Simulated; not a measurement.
The numbers below are computed, except where a source is named.
Fr4+, configuration [Hg] 6p3. Code: a radial shooting solver on a logarithmic mesh with Libxc functionals. Model: scalar-relativistic Kohn-Sham, PBE, spin-polarised, spherical densities, finite nucleus; open shells are filled with parallel spins first (spin-orbit coupling, left out, can overturn this in heavy ions); Fermi nuclear charge, rms radius 5.6951 fm.

Radial electron density D(r) = 4 pi r^2 rho(r):

r (bohr)   D(r) (e/bohr)   spin D(r)
0.0006644          9.301  -0.0000546
0.0007735          11.56  -0.0000668
0.0008933          14.15  -0.0000801
0.00104            17.46  -0.0000961
0.001201           21.21   -0.000112
0.001398           25.93   -0.000130
0.001615           31.19   -0.000146
0.00188            37.65   -0.000158
0.002171           44.68   -0.000159
0.002527           53.06   -0.000141
0.002919           61.85  -0.0000908
0.003398           71.88   0.0000193
0.003924           81.83    0.000211
0.004532           91.85    0.000537
0.005276           102.0     0.00110
0.006093           110.5     0.00195
0.007093           117.6     0.00333
0.008192           122.0     0.00529
0.009537           123.6     0.00831
0.01101            122.3      0.0123
0.01282            118.4      0.0181
0.01481            113.7      0.0253
0.01724            109.8      0.0345
0.01991            109.4      0.0443
0.02318            114.3      0.0545
0.02677            124.8      0.0622
0.03091            139.4      0.0651
0.03599            155.3      0.0601
0.04156            165.8      0.0462
0.04838            167.3      0.0238
0.05588            158.9     0.00243
0.06505            144.5    -0.00803
0.07512            133.9     0.00486
0.08746            133.9      0.0446
0.101              144.5      0.0913
0.1176             157.3       0.117
0.1358             158.0      0.0942
0.1568             141.7      0.0361
0.1826             114.7    -0.00492
0.2108             96.47      0.0339
0.2455             95.84       0.147
0.2835             106.3       0.224
0.33               111.0       0.174
0.3811             98.81      0.0417
0.4437             73.68     0.00141
0.5124             51.32       0.177
0.5965             38.02       0.463
0.6889             33.44       0.548
0.802              30.29       0.300
0.9262             25.20     -0.0190
1.07               18.69    -0.00828
1.245              12.60       0.569
1.438              8.662        1.42
1.674              6.045        2.10
1.934              4.230        2.18
2.251              2.595        1.69
2.6                1.370        1.02
3.026             0.5549       0.454
3.495             0.1843       0.161
4.069            0.04239      0.0389
4.699           0.007468     0.00707
5.471          0.0007861    0.000761

D(r) has 4 maxima, at r = 0.00954, 0.0457, 0.127, 0.320 bohr, and minima at 0.0188, 0.0814, 0.228 bohr, inside which lie 1.85, 10.95, 30.12 electrons.

Cost: the calculation behind this needed 0.39 s (wall time) on one thread (processor not recorded).
